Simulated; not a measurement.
Species: Au. Configuration: [Xe] 4f14 5d9 6s1 6p1 (not the ground configuration). All-electron calculation, Dirac Kohn-Sham, LDA (Slater exchange, Perdew-Wang correlation), spin-unpolarised, spherical densities, point nucleus; open shells fill j = l - 1/2 first. Program: a radial shooting solver on a logarithmic mesh with Libxc functionals.

Unscreened Slater integrals over Kohn-Sham orbitals (hartree). Large and small components are both included. Empty in this configuration: 6p3/2.

integral            value
F0(6p1/2,6p1/2)   0.24256
F0(6p1/2,6s1/2)   0.27776
G1(6p1/2,6s1/2)   0.16886
F0(6p1/2,5d5/2)   0.30759
G3(6p1/2,5d5/2)  0.039473
F0(6p1/2,5d3/2)   0.30918
G1(6p1/2,5d3/2)  0.048017
F0(6p1/2,6p3/2)   0.22358
G2(6p1/2,6p3/2)   0.11149
F0(6s1/2,6s1/2)   0.33591
F0(6s1/2,5d5/2)   0.39936
G2(6s1/2,5d5/2)  0.099678
F0(6s1/2,5d3/2)   0.40292
G2(6s1/2,5d3/2)  0.090981
F0(6s1/2,6p3/2)   0.24952
G1(6s1/2,6p3/2)   0.12782
F0(5d5/2,5d5/2)   0.57533
F2(5d5/2,5d5/2)   0.29235
F4(5d5/2,5d5/2)   0.19174
F0(5d5/2,5d3/2)   0.58780
F2(5d5/2,5d3/2)   0.29899
G2(5d5/2,5d3/2)   0.29853
G4(5d5/2,5d3/2)   0.19608
F0(5d5/2,6p3/2)   0.26909
F2(5d5/2,6p3/2)  0.070164
G1(5d5/2,6p3/2)  0.032645
G3(5d5/2,6p3/2)  0.024548
F0(5d3/2,5d3/2)   0.60110
F2(5d3/2,5d3/2)   0.30673
F0(5d3/2,6p3/2)   0.27013
F2(5d3/2,6p3/2)  0.066812
G1(5d3/2,6p3/2)  0.027716
G3(5d3/2,6p3/2)  0.021555
F0(6p3/2,6p3/2)   0.20873
F2(6p3/2,6p3/2)   0.10697

The calculation behind this took 0.29 s on one thread (processor not recorded).
